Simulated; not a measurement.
Reactions of CH$_{7}$ClSiSn (`[CH3][SnH]([SiH3])[Cl]`).

Computed with an electronic-structure code on PBE0-D4/def2-TZVP structures; ΔE is electronic, products minus reactants. CBS: MP2 limit from def2 TZ/QZ plus the TZ coupled-cluster correction, frozen cores. DFT in def2-TZVPP. def2 core potentials past Kr. For Cd, Ge, Hf, In, Sn, Ti outer-core shells are correlated without core-valence functions, which leaves a few kJ/mol of doubt a bond. Scalar relativity is left out up to krypton. Each species was taken in one conformer, which may not be the lowest. Close contacts that the SMILES don't draw, and that count in the energies: S···Al 2.54 Å in `[AlH2][O]CS`; S···Al 2.50 Å in `[AlH2][O]CS[SiH3]`.

```
                                                                                                           reaction  CCSD/CBS(def2) (kcal/mol)  r2SCAN-D4 (kcal/mol)
                  `[CH3][SnH]([SiH3])[Cl]` + `[NH2][In]([OH])[SH]` → `[NH2][In]([SH])[O][SiH3]` + `[CH3][SnH2][Cl]`                      -18.7                 -17.1
                                    `[CH3][SnH]([SiH3])[Cl]` + `[SH][GeH3]` → `[SiH3][S][GeH3]` + `[CH3][SnH2][Cl]`                       -7.3                  -7.5
                                               `[CH3][SnH]([SiH3])[Cl]` + `CNCS` → `CNCS[SiH3]` + `[CH3][SnH2][Cl]`                       -7.7                 -10.0
                                `[CH3][SnH]([SiH3])[Cl]` + `[OH][Cd][OH]` → `[OH][Cd][O][SiH3]` + `[CH3][SnH2][Cl]`                      -18.4                 -17.2
                    `[CH3][SnH]([SiH3])[Cl]` + `[OH][GeH]([F])[SH]` → `[OH][GeH]([F])[S][SiH3]` + `[CH3][SnH2][Cl]`                       -7.1                  -7.3
            `[CH3][SnH]([SiH3])[Cl]` + `[SH][Ti]([Cl])([Cl])[Cl]` → `C[S][Ti]([Cl])([Cl])[Cl]` + `[SiH3][SnH2][Cl]`                       10.1                   8.6
`[CH3][SnH]([SiH3])[Cl]` + `C[N](C)[Hf]([OH])([Cl])[N](C)C` → `C[O][Hf]([Cl])([N](C)C)[N](C)C` + `[SiH3][SnH2][Cl]`                       20.5                  18.8
                                 `[CH3][SnH]([SiH3])[Cl]` + `[AlH2][O]CS` → `[AlH2][O]CS[SiH3]` + `[CH3][SnH2][Cl]`                       -5.5                  -6.1
```

Give the CCSD(T)/CBS values in the same order. (An estimate is asked.)

The program gave: -18.0, -7.4, -8.1, -17.5, -7.2, 9.6, 20.8, -5.9 kcal/mol.

Largest T1 diagnostic: 0.026, for `[SH][Ti]([Cl])([Cl])[Cl]`, so its coupled-cluster energy is less sure.

Wall-clock times of runs on species here (5 to 25 atoms): PBE0-D4/def2-TZVPP single point (19 runs), 0.5 to 16 s each on 2 to 8 threads, plus one NVIDIA H100 GPU for 2 of the runs; r2SCAN-D4/def2-TZVPP single point (19 runs), 0.9 to 27 s each on 2 to 8 threads, plus one NVIDIA H100 GPU for 2 of the runs; PBE0-D4/def2-TZVP vibrational analysis (13 runs), 11 s to 3.9 min each on 2 to 8 threads; CCSD(T)/def2-TZVPP single point (19 runs), 9.6 s to 7.1 min each on 2 to 8 threads, plus one NVIDIA H100 GPU for 3 of the runs. They ran on various AMD EPYC, Arm Neoverse and Intel Xeon processors (where recorded). Some hosts and some GPUs were shared with other jobs. The program was a development build.
